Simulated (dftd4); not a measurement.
HZn, charge +1, singlet, at a GFN2-xTB geometry (such geometries of metal compounds can be far from the true shape).

The dftd4 input:
```
$ dftd4 mol.xyz --func revpbe --charge 1 --json dftd4.json --noedisp --property

# file mol.xyz
2

Zn    -0.00000000    -0.00000000    -0.04856787
H      0.00000000     0.00000000     1.45703598
```

### Question
What does this run give for the partial charges in atom order, dispersion energy?

### Answer

The partial charges in atom order comes out as Zn1 0.81, H2 0.19 and the dispersion energy is -0.45 kcal/mol.
